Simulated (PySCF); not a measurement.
Isomers of C7H14N2Si, mass 154.093 u with the commonest isotopes. Theory: PBE0/pcSseg-1 in PySCF (dipole) on a GFN2-xTB geometry, gas phase. One conformer each, none proved a minimum here; rigid rotors.

Task: Order these by rotational constant A, largest first.
A. `[CH3:1][CH2:2][CH2:3][c:4]1[cH:5][n:6][cH:7][n:8]1[SiH2:9][CH3:10]` with C1–C2–C3–C4 179°, C2–C3–C4–C5 -88°, C7–N8–Si9–C10 -98°
B. `[CH2:1]=[C:2]([SiH2:3][NH2:4])[N:5]([CH3:6])[CH2:7][C:8]#[C:9][CH3:10]` with C1–C2–Si3–N4 -132°, C2–Si3–N4–H 71° and -62°, C1–C2–N5–C6 6°, C2–N5–C7–C8 -116°
C. `[CH3:1][CH2:2][c:3]1[c:4]([CH3:5])[n:6][n:7]([SiH3:8])[c:9]1[CH3:10]` with C1–C2–C3–C4 92°
D. `[CH3:1][c:2]1[cH:3][c:4]([CH3:5])[n:6]([SiH:7]([CH3:8])[CH3:9])[n:10]1` with C4–N6–Si7–C8 -70°
E. `[N:1]#[C:2][SiH2:3][CH2:4][NH:5][CH2:6][CH:7]1[CH2:8][CH2:9][CH2:10]1` with C2–Si3–C4–N5 -83°, Si3–C4–N5–C6 72°, C4–N5–C6–C7 177°, N5–C6–C7–C8 -78°, C6–C7–C8–C9 -132°, C7–C8–C9–C10 12°, C8–C9–C10–C7 -12°, C6–C7–C10–C9 133°

Result: E (2036 MHz), C (1758 MHz), D (1649 MHz), B (1451 MHz), A (1286 MHz).

Task: Order these by radius of gyration √(Σ m r²/M), largest first.
A. `[N:1]#[C:2][SiH2:3][CH2:4][NH:5][CH2:6][CH:7]1[CH2:8][CH2:9][CH2:10]1` with C2–Si3–C4–N5 -83°, Si3–C4–N5–C6 72°, C4–N5–C6–C7 177°, N5–C6–C7–C8 -78°, C6–C7–C8–C9 -132°, C7–C8–C9–C10 12°, C8–C9–C10–C7 -12°, C6–C7–C10–C9 133°
B. `[CH3:1][CH2:2][CH2:3][c:4]1[cH:5][n:6][cH:7][n:8]1[SiH2:9][CH3:10]` with C1–C2–C3–C4 179°, C2–C3–C4–C5 -88°, C7–N8–Si9–C10 -98°
C. `[CH3:1][c:2]1[cH:3][c:4]([CH3:5])[n:6]([SiH:7]([CH3:8])[CH3:9])[n:10]1` with C4–N6–Si7–C8 -70°
D. `[CH3:1][CH2:2][c:3]1[c:4]([CH3:5])[n:6][n:7]([SiH3:8])[c:9]1[CH3:10]` with C1–C2–C3–C4 92°
E. `[CH2:1]=[CH:2][C@:3]([CH3:4])([NH2:5])[CH2:6][SiH2:7][CH2:8][C:9]#[N:10]` with C1–C2–C3–C4 128°, C2–C3–N5–H 62° and 180°, C2–C3–C6–Si7 57°, C3–C6–Si7–C8 58°, C6–Si7–C8–C9 -173°

Result: A (2.777 Å), E (2.516 Å), B (2.413 Å), D (2.370 Å), C (2.343 Å).

Task: Order these by dipole moment, largest first.
A. `[CH2:1]=[C:2]([SiH2:3][NH2:4])[N:5]([CH3:6])[CH2:7][C:8]#[C:9][CH3:10]` with C1–C2–Si3–N4 -132°, C2–Si3–N4–H 71° and -62°, C1–C2–N5–C6 6°, C2–N5–C7–C8 -116°
B. `[CH3:1][CH2:2][CH2:3][c:4]1[cH:5][n:6][cH:7][n:8]1[SiH2:9][CH3:10]` with C1–C2–C3–C4 179°, C2–C3–C4–C5 -88°, C7–N8–Si9–C10 -98°
C. `[N:1]#[C:2][SiH2:3][CH2:4][NH:5][CH2:6][CH:7]1[CH2:8][CH2:9][CH2:10]1` with C2–Si3–C4–N5 -83°, Si3–C4–N5–C6 72°, C4–N5–C6–C7 177°, N5–C6–C7–C8 -78°, C6–C7–C8–C9 -132°, C7–C8–C9–C10 12°, C8–C9–C10–C7 -12°, C6–C7–C10–C9 133°
D. `[CH2:1]=[CH:2][C@:3]([CH3:4])([NH2:5])[CH2:6][SiH2:7][CH2:8][C:9]#[N:10]` with C1–C2–C3–C4 128°, C2–C3–N5–H 62° and 180°, C2–C3–C6–Si7 57°, C3–C6–Si7–C8 58°, C6–Si7–C8–C9 -173°
E. `[CH3:1][c:2]1[cH:3][c:4]([CH3:5])[n:6]([SiH:7]([CH3:8])[CH3:9])[n:10]1` with C4–N6–Si7–C8 -70°
F. `[CH3:1][CH2:2][c:3]1[c:4]([CH3:5])[n:6][n:7]([SiH3:8])[c:9]1[CH3:10]` with C1–C2–C3–C4 92°

Result: D (6.60 D), B (4.04 D), C (3.85 D), A (2.94 D), F (2.04 D), E (1.80 D).

```csv
SMILES,point group,Ia (u·Å²),Ib (u·Å²),Ic (u·Å²),κ,μa (D),μb (D),μc (D)
CCc1c(C)nn([SiH3])c1C,C1,287.40,607.83,835.97,-0.61,0.06,2.03,0.16
N#C[SiH2]CNCC1CCC1,C1,248.24,974.34,1153.25,-0.90,0.97,3.73,0.00
CCCc1cncn1[SiH2]C,C1,392.91,561.22,840.47,-0.13,0.83,3.95,0.18
Cc1cc(C)n([SiH](C)C)n1,C1,306.41,584.89,800.72,-0.54,0.94,1.53,0.15
C=C[C@](C)(N)C[SiH2]CC#N,C1,252.35,820.63,877.74,-0.94,6.24,1.56,1.48
C=C([SiH2]N)N(C)CC#CC,C1,348.34,664.99,910.76,-0.54,2.63,1.23,0.50
```

Time and hardware: 6 timed runs behind this (PBE0/pcSseg-1 NMR shielding; inputs of 24 atoms) took 49 s to 3 min of wall time each (median 62 s), on one thread of various Arm Neoverse and Intel Xeon processors (where recorded). Some hosts were shared with other jobs, which can slow a run.
